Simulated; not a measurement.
Worked example: GeH(CH3)3 + Ga(CH3)(SH) → GeH(CH2)(CH3)2 + GaH(CH3)(SH)

Gas-phase species: GeH(CH3)3, singlet; Ga(CH3)(SH), doublet; GeH(CH2)(CH3)2, doublet; GaH(CH3)(SH), singlet. A radical takes H: the energy is the difference in strength between the C–H bond broken and the Ga–H bond made.

Shapes, held fixed at every level: PBE0-D4/def2-TZVP. Flexible molecules stand in one conformer, not always the lowest. Programs: an electronic-structure code. The zero-point and thermal change to 298 K, harmonic and unscaled (PBE0-D4/def2-TZVP), is -14.7 kJ/mol.

At CCSD(T)/def2-TZVPP; 1 Eh = 2625.50 kJ/mol:

| species | energy (Eh) |
| --- | --- |
| GeH(CH3)3 | -2195.743137 |
| Ga(CH3)(SH) | -2361.639028 |
| GeH(CH2)(CH3)2 | -2195.070722 |
| GaH(CH3)(SH) | -2362.273938 |

Work out ΔH(298 K) of the reaction at this level.


1. Products less reactants: (-2195.070722) + (-2362.273938) − [(-2195.743137) + (-2361.639028)] = 0.037505 Eh = +98.5 kJ/mol.
2. With the thermal change: +98.5 + (-14.7) = +83.8 kJ/mol.

Other levels give +57.5 (HF/def2-SVP) to +97.6 kJ/mol (PBE-D4/def2-TZVPP). No measured value is set beside it here. Open shells run unrestricted. Relativity is left out for Ga, Ge. Outer-core shells of Ga, Ge are correlated, in sets that cover them unevenly. The median of the other correlated levels is +91.7 kJ/mol.

Cost: 28 timed runs behind this (inputs of 7 to 14 atoms) took 2 s to 2.8 min of wall time each (median 11 s), on 2 to 4 threads of Intel Xeon Platinum 8488C (where recorded), plus one NVIDIA H100 GPU for 7 of the runs. Some hosts and some GPUs were shared, so the times are rough. The program was a development build.
